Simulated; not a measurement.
Reactions of CH9FSi3 (`C[Si](F)([SiH3])[SiH3]`).

Isolated molecules relaxed with PBE0-D4/def2-TZVP; ΔE leaves out vibrations. CCSD(T)/CBS adds triple-zeta CCSD(T) − MP2 to the extrapolated MP2 energy (def2 sets, frozen cores). This one scheme is used for every species. Each species was taken in one conformer, which may not be the lowest.

(1) Order these by ΔE at CCSD(T)/CBS, lowest first. (An estimate is asked.)
A. `C[Si](F)([SiH3])[SiH3]` + `C=CC` → `C=C(C)C` + `F[SiH]([SiH3])[SiH3]`
B. `C[Si](F)([SiH3])[SiH3]` + HCl → `F[Si]([SiH3])([SiH3])Cl` + CH₄
C. `C[Si](F)([SiH3])[SiH3]` + `FC(S)S` → `FC([SiH3])S` + `C[Si](F)([SiH3])S`
D. `C[Si](F)([SiH3])[SiH3]` → `C[Si]F` + `[SiH3][SiH3]`
E. `C[Si](F)([SiH3])[SiH3]` + `SSS` → `[SiH3]SS` + `C[Si](F)([SiH3])S`
F. `C[Si](F)([SiH3])[SiH3]` + `C[SiH](O)F` → `C[SiH]([SiH3])[SiH3]` + `C[Si](O)(F)F`
G. `C[Si](F)([SiH3])[SiH3]` + H₂ → `F[SiH]([SiH3])[SiH3]` + CH₄
H. `C[Si](F)([SiH3])[SiH3]` + BH₃ → `B[Si](C)(F)[SiH3]` + SiH₄

Largest T1 diagnostic: 0.014, for `SSS`.

Answers

(1) E (-155.8 kJ/mol), C (-118.7 kJ/mol), B (-106.0 kJ/mol), F (-47.1 kJ/mol), G (-19.2 kJ/mol), H (+13.0 kJ/mol), A (+34.2 kJ/mol), D (+182.1 kJ/mol).

Wall-clock times of runs on species here: PBE0-D4/def2-TZVP vibrational analysis (18 runs), 0.15 s to 3.7 min each. They ran on 2 to 4 threads of various AMD EPYC and Arm Neoverse processors (where recorded). Some shared hosts; development build.
